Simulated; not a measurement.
Computed with an electronic-structure code on PBE0-D4/def2-TZVP structures; ΔE is electronic, products minus reactants. CCSD(T)/CBS adds triple-zeta CCSD(T) − MP2 to the extrapolated MP2 energy (def2 sets, frozen cores). This one scheme is used for every species. Functionals use def2-TZVPP. B3LYP here is the variant with VWN-RPA as its local correlation; programs differ in this. Triplets are unrestricted, without spin–orbit coupling. Each species was taken in one conformer, which may not be the lowest.

Consider the formal loss of a carbene: `FC[SiH2][SiH3]` → `[CH2]` (triplet) + `F[SiH2][SiH3]`.

```json
{"level": "r2SCAN-D4", "ΔE (eV)": "2.32", "difference from CCSD(T)/CBS": "-0.15"}
{"level": "B3LYP-D4", "ΔE (eV)": "2.49", "difference from CCSD(T)/CBS": "0.02"}
{"level": "ωB97X-V", "ΔE (eV)": "2.68", "difference from CCSD(T)/CBS": "0.21"}
{"level": "PBE", "ΔE (eV)": "2.67", "difference from CCSD(T)/CBS": "0.20"}
{"level": "HF/def2-TZVPP", "ΔE (eV)": "0.91", "difference from CCSD(T)/CBS": "-1.56"}
{"level": "SCS-MP2/def2-TZVPP", "ΔE (eV)": "2.45", "difference from CCSD(T)/CBS": "-0.02"}
{"level": "CCSD/def2-TZVPP", "ΔE (eV)": "2.25", "difference from CCSD(T)/CBS": "-0.22"}
{"level": "CCSD(T)/def2-TZVPP", "ΔE (eV)": "2.39", "difference from CCSD(T)/CBS": "-0.08"}
{"level": "MP2/def2-QZVPP", "ΔE (eV)": "2.45", "difference from CCSD(T)/CBS": "-0.02"}
{"level": "HF/CBS(def2)", "ΔE (eV)": "0.88", "difference from CCSD(T)/CBS": "-1.59"}
{"level": "CCSD(T)/CBS", "ΔE (eV)": "2.47", "difference from CCSD(T)/CBS": "0"}
```

Largest T1 diagnostic among the species: 0.012.

In def2-TZVPP, CCSD(T) changes the Hartree–Fock value by +1.48 eV (the triples alone add +0.13 eV) and MP2 changes it by +1.50 eV. The D4 term adds +0.11 eV with B3LYP and +0.06 eV with PBE0; it sums over pairs of atoms, weighted by their polarisabilities, and B3LYP, whose exchange is more repulsive, gets the larger term. From PBE to PBE0 (25 % exact exchange), in def2-TZVPP and without D4, ΔE moves by −0.15 eV.

CCSD(T)/CBS has its own doubt, a few kJ/mol and more with outer-core shells, so smaller differences from it don't rank the levels.

Wall times of runs on species here (3 to 11 atoms): PBE0-D4/def2-TZVPP single point (3 runs), 0.5 to 1.9 s each on 2 to 4 threads; r2SCAN-D4/def2-TZVPP single point (3 runs), 0.91 to 3.2 s each on 2 to 4 threads; wB97X-V/def2-TZVPP single point (3 runs), 0.96 to 6 s each on 2 to 4 threads; PBE0-D4/def2-TZVP relaxation (3 runs), 2.4 to 20 s each on 2 to 4 threads; MP2/def2-QZVPP single point (2 runs), 8.5 to 15 s each on 2 to 4 threads; PBE0-D4/def2-TZVP vibrational analysis (2 runs), 1.9 to 40 s each on 2 threads. They ran on AMD EPYC 7R13 or Arm Neoverse V2 (where recorded). Some hosts were shared with other jobs. The program was a development build.
